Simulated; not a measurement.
Isolated molecules relaxed with PBE0-D4/def2-TZVP; ΔE leaves out vibrations. CCSD(T)/CBS is the MP2 limit (def2-TZVPP, def2-QZVPP) plus CCSD(T) − MP2 in def2-TZVPP, frozen cores. Functionals use def2-TZVPP. B3LYP here is the variant with VWN-RPA as its local correlation; programs differ in this. One conformer a species, not always the lowest.

Consider the redistribution: `CO[SiH](F)S` + `BCBO` → `CO[SiH](O)S` + `BCBF`.

`CO[SiH](F)S`:

Cartesian coordinates in Å:
```
C 1.137 0.378 1.121
O 0.635 0.048 -0.161
Si -0.938 0.060 -0.561
F -1.728 -0.796 0.531
S -1.141 -0.747 -2.499
H 2.221 0.269 1.094
H 0.896 1.413 1.385
H 0.732 -0.289 1.887
H -1.543 1.408 -0.546
H -0.271 -1.743 -2.250
```

`BCBO`:

Z-matrix (Å, degrees):
```
C
B 1 1.579
B 1 1.544 2 107.4
H 1 1.099 2 103.3 3 -114.9
H 1 1.093 2 111.8 3 126.0
O 2 1.352 1 122.9 3 -108.9
H 2 1.197 1 121.4 3 70.7
H 3 1.198 1 121.2 2 105.8
H 3 1.197 1 120.3 2 -71.4
H 6 0.962 2 113.6 1 0.1
```

`CO[SiH](O)S`:

Cartesian coordinates in Å:
```
C 1.365 0.956 -0.514
O 0.794 -0.242 -0.035
Si -0.800 -0.597 -0.122
O -0.954 -2.076 0.552
S -2.039 0.796 0.895
H 1.224 1.061 -1.595
H 0.927 1.828 -0.017
H 2.435 0.930 -0.304
H -1.266 -0.545 -1.528
H -0.158 -2.611 0.566
H -1.528 0.499 2.103
```

`BCBF`:

```xyz
9

B    -0.279    0.881    0.936
C     0.041    0.381   -0.495
B     0.251   -1.162   -0.468
F     1.456   -1.669   -0.685
H    -1.283    0.526    1.484
H     0.473    1.601    1.525
H    -0.896    0.489   -1.066
H     0.868    0.898   -0.983
H    -0.631   -1.944   -0.249
```

Is it downhill or uphill in electronic energy at CCSD(T)/CBS, and by how much? (Estimate.)

The calculation gave: Uphill: ΔE = +33.2 kJ/mol.

What do these levels give: r2SCAN-D4, B3LYP-D4, ωB97X-V, MP2/def2-TZVPP, HF/def2-QZVPP, CCSD/CBS(def2)? (An estimate is asked.)

Computed: r2SCAN-D4 32.3, B3LYP-D4 31.9, ωB97X-V 31.6, MP2/def2-TZVPP 32.1, HF/def2-QZVPP 29.1, CCSD/CBS(def2) 32.8 kJ/mol.

Largest T1 diagnostic among the species: 0.013.

In def2-TZVPP, CCSD(T) changes the Hartree–Fock value by +4.4 kJ/mol (the triples alone add +0.5 kJ/mol) and MP2 changes it by +4.0 kJ/mol.

Wall times of runs on species here (9 to 11 atoms): PBE0-D4/def2-TZVPP single point (4 runs), 2.3 to 3.6 s each; B3LYP-D4/def2-TZVPP single point (4 runs), 3.1 to 6 s each; wB97X-V/def2-TZVPP single point (4 runs), 7 to 9 s each; MP2/def2-QZVPP single point (4 runs), 15 to 25 s each; CCSD(T)/def2-TZVPP single point (4 runs), 56 s to 3.3 min each; PBE0-D4/def2-TZVP vibrational analysis (3 runs), 83 s to 2.4 min each. They ran on 2 to 4 threads of various Arm Neoverse and Intel Xeon processors. The hosts were shared with other jobs. The program was a development build.
